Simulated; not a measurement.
Polarisability of neutral hassium, [Rn] 5f14 6d6 7s2, at imaginary frequency. Calculated with a radial shooting solver on a logarithmic mesh with Libxc functionals: scalar-relativistic Kohn-Sham, PBE, spin-polarised, spherical densities, finite nucleus; open shells are filled with parallel spins first (spin-orbit coupling, left out, can overturn this in heavy ions); Fermi nuclear charge, rms radius 5.97 fm (estimated from 0.836 A^(1/3) + 0.57 fm). Response by self-consistent Sternheimer equations with the Hartree and adiabatic LDA kernel, the relativistic mass of each level held fixed and spin-orbit coupling left out.

w (hartree),alpha1(iw) (bohr^3)
0.00266,47.14
0.0143,47.00
0.0360,46.28
0.0697,44.19
0.118,40.08
0.186,33.98
0.280,26.77
0.413,19.70
0.605,13.66
0.892,8.918
1.35,5.446
2.12,3.049
3.59,1.503
6.94,0.5854
17.5,0.1330

Static values: alpha1 = 47.14 bohr^3 (6.986 angstrom^3; uncoupled 98.96). C6 = 590.7, triple-dipole C9 = 18850 atomic units. One-pole (London) frequency 4 C6 / (3 alpha1^2) = 0.354 hartree, against 0.142 for minus the highest occupied eigenvalue. Recommended static value: 36 bohr^3 (Schwerdtfeger and Nagle, 2023 table).

The calculation behind this took 4.9 s of wall time on one thread (processor not recorded).
